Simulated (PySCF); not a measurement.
Gas-phase reaction: 2 SnH3Cl + C4H6 (cyclic) + 2 CCl ⇌ 2 SnCl2 + 3 C2H4

Computed with PySCF and rigid-rotor harmonic-oscillator thermochemistry at 1 bar. † marks an energy on the PBE0/def2-TZVP geometry and frequencies; other levels use their own. MP2 freezes the core. Open shells (unrestricted): CCl (multiplicity 2, electronic degeneracy 4); the rest are closed-shell singlets. Spin-orbit splitting is ignored; it lowers the true energy and changes the entropy of CCl. B3LYP is the form with VWN-RPA correlation. Sn: scalar-relativistic def2 core potential, no spin-orbit coupling. SnH3Cl: computed as isolated molecules; such fragments, hydroxides, amides, oligomers or adducts are transient or little studied in the gas. MP2 isn't extrapolated to the basis-set limit; its ΔH°(298 K) is -1253.8 kJ in def2-SVP and -1298.5 kJ in def2-TZVPP. The harmonic model lacks anharmonicity and excited electronic states, which grow with temperature; levels with a mode under 35 cm⁻¹ are left out. Soft modes under 120 cm⁻¹ make the harmonic entropy rough for SnCl2.

| level | ΔE electronic, kJ | ΔH°(298 K), kJ | ΔS°(298 K), J/K | ΔG°(600 K), kJ |
|---|---|---|---|---|
| B3LYP/def2-TZVP† | -1359 | -1295 | 5 | -1295 |
| BLYP/def2-TZVP† | -1373 | -1308 | 5 | -1309 |
| HF/def2-TZVP† | -1196 | -1132 | 5 | -1132 |
| M06-2X/def2-TZVP† | -1348 | -1283 | 5 | -1284 |
| MP2/def2-TZVPP† | -1363 | -1298 | 5 | -1299 |
| PBE/def2-SVP | -1336 | -1272 | 6 | -1273 |
| PBE0/def2-QZVP† | -1311 | -1247 | 5 | -1248 |
| PBE0/def2-SVP† | -1320 | -1255 | 5 | -1256 |
ΔH° is lowest at BLYP/def2-TZVP† and highest at HF/def2-TZVP†. No reference value is set beside these.
